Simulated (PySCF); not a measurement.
The aim was a calculation of H$_{2}$P, charge +1, singlet, at a GFN2-xTB geometry (a state made from the parent by changing its charge) with MP2/6-31G* (PySCF).

PySCF was given this input:
```python
from pyscf import gto, scf, mp

mol = gto.M(
    atom='''
P     0.00298876   -0.00086836    0.11361593
H    -0.02221062    1.04462925
H    -0.02262082   -1.03160389   -0.86004835
''',
    basis='6-31g*',
    charge=1,
    spin=0,
    verbose=4,
)

mf = scf.RHF(mol)
mf.kernel()

pt = mp.MP2(mf)
pt.kernel()
print('E(MP2) = %.10f' % pt.e_tot)
```

The log (banner, timings and long lists left out):

```
Traceback (most recent call last):
  File "input.py", line 3, in <module>
  File "site-packages/pyscf/gto/mole.py", line 119, in M
  File "site-packages/pyscf/gto/mole.py", line 2558, in build
  File "site-packages/pyscf/gto/mole.py", line 394, in format_atom
  File "site-packages/pyscf/gto/mole.py", line 394, in <listcomp>
  File "site-packages/pyscf/gto/mole.py", line 372, in str2atm
ValueError: Coordinates error in H    -0.02221062    1.04462925
```

Question: What went wrong, and how is it mended?

Answer: The z coordinate of atom 2 was lost. The program stops before any SCF cycle: `ValueError: Coordinates error in H    -0.02221062    1.04462925`. Mend: give three coordinates.
```diff
     atom='''
-P     0.00298876   -0.00086836    0.11361593
-H    -0.02221062    1.04462925
-H    -0.02262082   -1.03160389   -0.86004835
+P     0.002989   -0.000868    0.113616
+H    -0.022211    1.044629   -0.844191
+H    -0.022621   -1.031604   -0.860048
 ''',
```
The mended run converges to -341.59072 Eh.
